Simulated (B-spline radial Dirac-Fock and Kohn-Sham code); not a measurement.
## Fr⁶⁵⁺: scattering cross sections and density moments

System: francium as Fr⁶⁵⁺, configuration [Ar] 3d4.

Input of the calculation (task.json; shells as n, l, electrons):

```json
{"items": [{
  "Z": 87,
  "q": 65,
  "cfg": [[1, 0, 2], [2, 0, 2], [2, 1, 6], [3, 0, 2], [3, 1, 6], [3, 2, 4]],
  "A": 223,
  "rrms": 5.6951,
  "do": ["scatter"],
  "s": [0.0, 0.05, 0.1, 0.15, 0.2, 0.25, 0.3, 0.35, 0.4, 0.45, 0.5, 0.6, 0.7, 0.8, 0.9, 1.0, 1.1, 1.2, 1.4, 1.6, 1.8, 2.0, 2.5, 3.0, 3.5, 4.0, 5.0, 6.0],
  "pz": [0, 0.1, 0.14, 0.2, 0.28, 0.4, 0.57, 0.81, 1.1, 1.6, 2.3, 3.3, 4.6, 6.6, 9.3, 13.0, 19.0, 27.0, 38.0, 53.0, 76.0],
  "hv_scatter": [2000, 8047.8, 17479.3, 20000, 30000, 50000, 100000, 200000]
}]}
```

Launch: `python xray_run.py task.json out`

Calculated with an atomic code on a B-spline grid, using relativistic Hartree-Fock (Dirac-Fock) wave functions, averaged over the configuration.

```
Sum of ⟨r⟩                          : 2.265 bohr
Sum of ⟨r²⟩                         : 0.3383 bohr²
Sum of ⟨1/r⟩                        : 533.17 per bohr
Langevin diamagnetic susceptibility : -0.268 × 10⁻⁶ cm³/mol
Lamb shielding (α²/3)Σ⟨1/r⟩         : 9464 ppm
```

Coherent scattering is the Thomson cross section weighted by f₀², without anomalous dispersion; incoherent scattering is Klein-Nishina weighted by S. The Lamb formula is the non-relativistic shielding expression. Electron correlation is left out. A dash stands where the photon energy is too low for the impulse approximation behind that column.

```
hν (keV)  coherent (b)  incoherent (b)  incoherent per electron (b)
       2         321.0               –                            –
  8.0478         307.2               –                            –
 17.4793         261.5               –                            –
      20         246.8               –                            –
      30         189.5               –                            –
      50         111.1           4.598                        0.209
     100         44.88           6.530                        0.297
     200         14.86           7.014                        0.319
```
